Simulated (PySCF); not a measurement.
**Dipole moment and polarisability of `[SiH3]Cc1ccn([SiH3])c1`**

Compound: C₅H₁₁NSi₂.
Cartesian coordinates in Å at the PBE0-D3(BJ)/def2-SVP level; atoms count from 1:
```
atom  x, y, z in Å
Si1   -2.6547    1.0345   -0.7229
C2    -1.6819   -0.1516    0.3864
C3    -0.2539   -0.2644   -0.0415
C4     0.2450   -0.9819   -1.1744
C5     1.6055   -0.7990   -1.2142
N6     1.9798    0.0034   -0.1570
Si7    3.5943    0.6728    0.1143
C8     0.8387    0.3320    0.5500
H9    -4.0848    1.1203   -0.2847
H10   -2.6236    0.5613   -2.1408
H11   -2.0528    2.4014   -0.6595
H12   -1.7523    0.2133    1.4238
H13   -2.1803   -1.1354    0.3656
H14   -0.3398   -1.5814   -1.8705
H15    2.3463   -1.1907   -1.9093
H16    3.7640    1.9891   -0.5673
H17    4.5703   -0.3076   -0.4361
H18    3.7658    0.8477    1.5832
H19    0.8902    0.9595    1.4388
```

Level: wB97X-D/def2-SVPD (PySCF), static field, nuclei fixed, core orbitals frozen in the response. The polarisability tensor in these axes (au):

```
x   154.45   0.83   2.66
y     0.83 101.80   9.05
z     2.66   9.05 105.64
```

Q: Diagonalise the tensor; give its mean and Δα, where Δα² is half the sum of the squared differences of the eigenvalues.

A: Principal values 94.45, 112.81 and 154.63 au; mean 120.63 au = 17.88 Å³ = 19.89 × 10⁻⁴⁰ C²·m²/J; Δα = 53.42 au (44 % of the mean).

Q: What is the dipole moment, and where does it point?

A: (1.47, -0.02, 0.62) D, 1.60 D in size, pointing from the negative to the positive side. Measured along this direction, the outermost atoms are H9 at the negative end and H18 and H17 at the positive end.

Q: Estimate the molar refractivity from the static electronic polarisability.

A: Lorentz–Lorenz: R = (4π/3)N_A α = 2.5225 cm³/(mol·Å³) × 17.88 Å³ = 45.1 cm³/mol, in the limit of long wavelengths.

Q: Rayleigh depolarisation ratio (linearly polarised light, static tensor)?

A: ρ = 3Δα²/(45ᾱ² + 4Δα²) = 8561.9/(654822 + 11415.9) = 0.0129.

Q: Form Σ f/ω² (atomic units) for the 10 lowest TDDFT singlets, given as eV and f, and set it beside the mean polarisability, which is this sum over all singlets: 5.87, 0.0097; 6.01, 0.0662; 6.23, 0.0116; 6.46, 0.0026; 6.62, 0.0158; 6.76, 0.1988; 6.96, 0.2840; 7.09, 0.0619; 7.21, 0.0026; 7.22, 0.1254.

A: They add up to 12.39 au, 10.3 % of the 120.63 au; the largest single term is 4.33 au, from the state at 6.96 eV. Terms in order: 0.21, 1.36, 0.22, 0.05, 0.27, 3.22, 4.33, 0.91, 0.04, 1.78 au. Higher excitations give the rest. The strengths listed sum to 0.779.

Geometry: PBE0-D3(BJ)/def2-SVP, one conformer, isolated molecule.

The TDDFT wB97X-D/def2-SVPD run behind this (19 atoms in its input) took 6.9 min (wall time) on one thread of Arm Neoverse N1, with a peak memory of 1.2 GiB. The host was shared, so the time is rough.
